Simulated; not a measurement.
`C[B]([GeH3])[AlH][F]` + H₂ → `C[BH][AlH][F]` + GeH₄ at 400 K and 1 bar (hydrogenolysis of a B–Ge bond).

Isolated molecules relaxed with PBE0-D4/def2-TZVP; ΔE leaves out vibrations. CCSD(T)/CBS is the MP2 limit (def2-TZVPP, def2-QZVPP) plus CCSD(T) − MP2 in def2-TZVPP, frozen cores. This one scheme is used for every species. For Ge outer-core shells are correlated without core-valence functions, which leaves a few kJ/mol of doubt a bond. Scalar relativity is left out up to krypton. One conformer a species, not always the lowest.

```csv
species,CCSD(T)/CBS energy (Eh),H − E (kJ/mol),S (J/(mol·K))
`C[B]([GeH3])[AlH][F]`,-2485.01821,232.2,459.0
H₂,-1.17544,38.0,139.0
`C[BH][AlH][F]`,-407.70477,180.7,366.9
GeH₄,-2078.49493,93.6,231.8
```

H − E and S are ideal-gas, rigid-rotor, harmonic terms from PBE0-D4/def2-TZVP, for one conformer and one mirror image of each species. For small species the MP2-based limit differs from directly extrapolated CCSD(T) by up to some mEh (0.8 for H₂); such offsets cancel only in part. 1 Eh = 2625.50 kJ/mol, R = 8.31446 J/(mol·K).

Q: By hand: ΔE, ΔH, ΔS and ΔG.

A: ΔE = (-407.70477) + (-2078.49493) − (-2485.01821) − (-1.17544) = -0.00605 Eh = -15.9 kJ/mol. Δ(H − E) = 180.7 + 93.6 − 232.2 − 38.0 = 4.1, so ΔH = -11.8 kJ/mol. ΔS = 366.9 + 231.8 − 459.0 − 139.0 = 0.7 J/(mol·K). ΔG = -11.8 − 400 × (0.7)/1000 = -12.1 kJ/mol.

Q: By hand: the equilibrium constant, and the temperature at which ΔG would vanish if ΔH and ΔS stayed fixed.

A: log₁₀ K = −ΔG/(RT ln 10) = 1.6. ΔH and −TΔS have one sign here, so there is no such temperature.

The number of gas molecules stays the same, so ΔS is small and ΔH decides. A doubt of 5 kJ/mol in ΔE shifts log₁₀ K by 0.7 here. Other conformers and mirror images would add mixing entropy, several J/(mol·K) or more a flexible species. Modes under 60 cm⁻¹, often nearly free rotors, make the harmonic entropy too high. These are equilibria of isolated gas molecules and say nothing of rates. Largest T1 diagnostic: 0.013 (customary marks: 0.02 for closed shells, 0.045 for open ones).

ΔS is within the doubt of such terms, so its sign, and with it that verdict, could turn.

Wall-clock times of runs on species here (2 to 12 atoms): PBE0-D4/def2-TZVPP single point (4 runs), 0.05 to 6 s each on 2 to 4 threads; CCSD(T)/def2-QZVPP single point (2 runs), 0.15 to 33 s each on 2 threads; PBE0-D4/def2-TZVP relaxation (4 runs), 0.15 to 54 s each on 2 to 4 threads; CCSD(T)/def2-TZVPP single point (4 runs), 0.1 s to 6.9 min each on 2 to 4 threads; MP2/def2-QZVPP single point (2 runs), 15 to 63 s each on 2 to 4 threads; PBE0-D4/def2-TZVP vibrational analysis (4 runs), 0.15 s to 4.2 min each on 2 to 4 threads. They ran on Arm Neoverse V1 or Arm Neoverse V2 (where recorded). Some hosts were shared, so the times are rough. The program was a development build.
